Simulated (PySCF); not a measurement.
Mean harmonic wavenumber (cm⁻¹) of eight silicon and germanium compounds: PBE-D3(BJ) beside B3LYP-D3(BJ), computed with PySCF for isolated molecules in the bases named; differences from unrounded values. The eight are the first of their class met in an unordered collection, after screening for sound electronic states; none was chosen by its value. Each level has its own optimised geometry.

| molecule | basis | B3LYP-D3(BJ) |
|---|---|---|
| CH₈FNSi₂, SMILES CN([SiH3])[SiH2]F | def2-SVP | 1200 |
| Si(Cl)(Me)2(NH2) (C2H8ClNSi), SMILES C[Si](C)(N)Cl | def2-SVP | 1350 |
| Ge(H)(OH)2(OMe) (CH6GeO3), SMILES [OH][GeH]([OH])[O]C | def2-SVP | 1251 |
| Si(H)2(Me)(NHMe) (C₂H₉NSi), SMILES CN[SiH2]C | def2-SVP | 1429 |
| Si(F)2(Cl)(vinyl) (C₂H₃ClF₂Si), SMILES C([Si](F)(Cl)F)=C | def2-SVP | 1060 |
| H8N2Si3, SMILES N[SiH]1[SiH2]N[SiH2]1 | def2-SVP | 1139 |
| C2H8O2Si, SMILES C[C@H](O)[SiH2]O | def2-SVP | 1348 |
| C₄H₁₁NSi, SMILES C/C=C/[Si@H](C)N | def2-SVP | 1378 |

Estimate the PBE-D3(BJ) values and say how PBE-D3(BJ) differs from B3LYP-D3(BJ) over the set. (Estimate from the structure and the level; the computed values follow.)


```json
[
 {"molecule": "CH₈FNSi₂, SMILES CN([SiH3])[SiH2]F", "PBE-D3(BJ)": "1163", "difference": "-37"},
 {"molecule": "Si(Cl)(Me)2(NH2) (C2H8ClNSi), SMILES C[Si](C)(N)Cl", "PBE-D3(BJ)": "1318", "difference": "-32"},
 {"molecule": "Ge(H)(OH)2(OMe) (CH6GeO3), SMILES [OH][GeH]([OH])[O]C", "PBE-D3(BJ)": "1214", "difference": "-37"},
 {"molecule": "Si(H)2(Me)(NHMe) (C₂H₉NSi), SMILES CN[SiH2]C", "PBE-D3(BJ)": "1392", "difference": "-37"},
 {"molecule": "Si(F)2(Cl)(vinyl) (C₂H₃ClF₂Si), SMILES C([Si](F)(Cl)F)=C", "PBE-D3(BJ)": "1031", "difference": "-29"},
 {"molecule": "H8N2Si3, SMILES N[SiH]1[SiH2]N[SiH2]1", "PBE-D3(BJ)": "1106", "difference": "-33"},
 {"molecule": "C2H8O2Si, SMILES C[C@H](O)[SiH2]O", "PBE-D3(BJ)": "1312", "difference": "-36"},
 {"molecule": "C₄H₁₁NSi, SMILES C/C=C/[Si@H](C)N", "PBE-D3(BJ)": "1343", "difference": "-35"}
]
```
PBE-D3(BJ) lies below B3LYP-D3(BJ) in 8 and above it in 0 of the eight; the mean signed difference is -34 and the largest -37 cm⁻¹.
